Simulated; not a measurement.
The numbers below are computed, except where a source is named.
Task: The mean radii <r> (bohr) of the occupied orbitals of an atom or ion are listed with their occupations. Code: a radial shooting solver on a logarithmic mesh with Libxc functionals. Model: Dirac Kohn-Sham, PBE, spin-unpolarised, spherical densities, finite nucleus; Fermi nuclear charge, rms radius of each element as measured or else 0.836 A^(1/3) + 0.57 fm.

| orbital | occ. | <r> |
|---|---|---|
| 1s1/2 | 2 | 0.01240 |
| 2s1/2 | 2 | 0.05117 |
| 2p1/2 | 2 | 0.04100 |
| 2p3/2 | 4 | 0.05208 |
| 3s1/2 | 2 | 0.1336 |
| 3p1/2 | 2 | 0.1250 |
| 3p3/2 | 4 | 0.1448 |
| 3d3/2 | 4 | 0.1244 |
| 3d5/2 | 6 | 0.1301 |
| 4s1/2 | 2 | 0.2887 |
| 4p1/2 | 2 | 0.2858 |
| 4p3/2 | 4 | 0.3239 |
| 4d3/2 | 4 | 0.3182 |
| 4d5/2 | 6 | 0.3293 |
| 4f5/2 | 6 | 0.3131 |
| 4f7/2 | 8 | 0.3185 |
| 5s1/2 | 2 | 0.5902 |
| 5p1/2 | 2 | 0.6090 |
| 5p3/2 | 4 | 0.6896 |
| 5d3/2 | 4 | 0.7581 |
| 5d5/2 | 6 | 0.7860 |
| 6s1/2 | 2 | 1.307 |
| 6p1/2 | 2 | 1.460 |
| 6p3/2 | 4 | 1.735 |
| 5f5/2 | 4.28571 | 1.173 |
| 5f7/2 | 5.71429 | 1.221 |
| 7s1/2 | 1 | 3.588 |

Name the element and its charge. Open shells, if any, are shared by 2j + 1.

Result: Z = 98, californium, charge +1: Cf+ in [Rn] 5f10 7s1. The 1s radius gives Z: for a bare nucleus <r> = (2 gamma + 1)/(2Z) with gamma = sqrt(1 - (Z/c)^2), 0.01223 bohr for Z = 98, and screening makes it slightly larger (0.01240 here). The occupations add up to 97, and the charge is Z minus that.

The run behind this took 0.26 s (wall time) on one thread (processor not recorded).
